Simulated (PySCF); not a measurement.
C₃H₆Si.
Structure used (PBE0-D3(BJ)/def2-SVP), in Å, numbered top down from 1:
```
atom  x, y, z in Å
C1     2.1708   -0.2713   -0.0817
C2     1.0852    0.2585    0.0167
C3    -0.2368    0.8440    0.1228
Si4   -1.6056   -0.4394   -0.1847
H5     3.1378   -0.7302   -0.1663
H6    -0.3894    1.2827    1.1238
H7    -0.3591    1.6648   -0.6046
H8    -2.9364    0.2305   -0.0595
H9    -1.4664   -1.0080   -1.5569
H10   -1.5076   -1.5343    0.8239
```

Theory: PBE0-D3(BJ)/def2-SVP geometry optimisation, gas phase (PySCF 2.14.0).

Masses are those of the commonest isotopes; rigid-rotor values at the optimised geometry. 

Task: What are A, B and C (MHz)?

Result: Ia = 28.26, Ib = 170.67, Ic = 189.77 u·Å²; 505379 MHz·u·Å²/I gives A = 17886, B = 2961, C = 2663 MHz.

Task: Classify the top.

Result: A near-prolate asymmetric top: κ = (2 × 2961 − 17886 − 2663)/(17886 − 2663) = -0.96.

Task: Is it planar, by Δ = Ic − Ia − Ib?

Result: Not planar: Δ = Ic − Ia − Ib = -9.15 u·Å². For a rigid frame Δ = −2 Σ m c², so Σ m c² = 4.58 u·Å² lies off the ab plane, practically all of it from hydrogen. The atom farthest from that plane is 1.22 Å away.

Task: Give the other two planar moments, Paa and Pbb, and the rms extents of the mass along the axes.

Result: Paa = Σ m a² = (Ib + Ic − Ia)/2 = 166.10 and Pbb = Σ m b² = (Ia + Ic − Ib)/2 = 23.68 u·Å². With the mass M = 70.02 u, the rms extents √(P/M) along a, b and c are 1.54, 0.58, 0.26 Å.

Task: Predict some low-J microwave lines.

Result: The dipole components are |μa| = 0.32 D, |μb| = 0.54 D, |μc| = 0.00 D; the mirror of this Cs structure is the ab plane, so μc vanishes by symmetry and there are no c-type lines. The squared components, which scale the intensities, stand as 0.35 : 1.00 (a : b). Some lines, for components of 0.1 D or more:

```json
{"type": "a", "branch": "Q", "J(Ka,Kc)": "2(1,1) ← 2(1,2)", "MHz": "894", "lower level (cm⁻¹)": "1.051"}
{"type": "a", "branch": "R", "J(Ka,Kc)": "1(0,1) ← 0(0,0)", "MHz": "5624", "lower level (cm⁻¹)": "0.000"}
{"type": "a", "branch": "R", "J(Ka,Kc)": "2(1,2) ← 1(1,1)", "MHz": "10950", "lower level (cm⁻¹)": "0.685"}
{"type": "a", "branch": "R", "J(Ka,Kc)": "2(0,2) ← 1(0,1)", "MHz": "11244", "lower level (cm⁻¹)": "0.188"}
{"type": "a", "branch": "R", "J(Ka,Kc)": "2(1,1) ← 1(1,0)", "MHz": "11546", "lower level (cm⁻¹)": "0.695"}
{"type": "b", "branch": "Q", "J(Ka,Kc)": "1(1,0) ← 1(0,1)", "MHz": "15223", "lower level (cm⁻¹)": "0.188"}
{"type": "b", "branch": "Q", "J(Ka,Kc)": "2(1,1) ← 2(0,2)", "MHz": "15525", "lower level (cm⁻¹)": "0.563"}
{"type": "b", "branch": "R", "J(Ka,Kc)": "1(1,1) ← 0(0,0)", "MHz": "20549", "lower level (cm⁻¹)": "0.000"}
{"type": "b", "branch": "R", "J(Ka,Kc)": "2(1,2) ← 1(0,1)", "MHz": "25875", "lower level (cm⁻¹)": "0.188"}
{"type": "b", "branch": "Q", "J(Ka,Kc)": "2(2,0) ← 2(1,1)", "MHz": "44779", "lower level (cm⁻¹)": "1.081"}
{"type": "b", "branch": "Q", "J(Ka,Kc)": "2(2,1) ← 2(1,2)", "MHz": "45669", "lower level (cm⁻¹)": "1.051"}
{"type": "b", "branch": "R", "J(Ka,Kc)": "2(2,1) ← 1(1,0)", "MHz": "56321", "lower level (cm⁻¹)": "0.695"}
{"type": "b", "branch": "R", "J(Ka,Kc)": "2(2,0) ← 1(1,1)", "MHz": "56624", "lower level (cm⁻¹)": "0.685"}
```

Whether it is a minimum is left open (no frequencies). Constants of a rigid frame at the computed geometry: no zero-point averaging, no centrifugal distortion. A rigid rotor knows nothing of internal rotation, which can split or shift real lines.

On an Arm Neoverse V1 with one thread, on a shared host, this took 10 s wall. That covers the optimisation of the geometry.
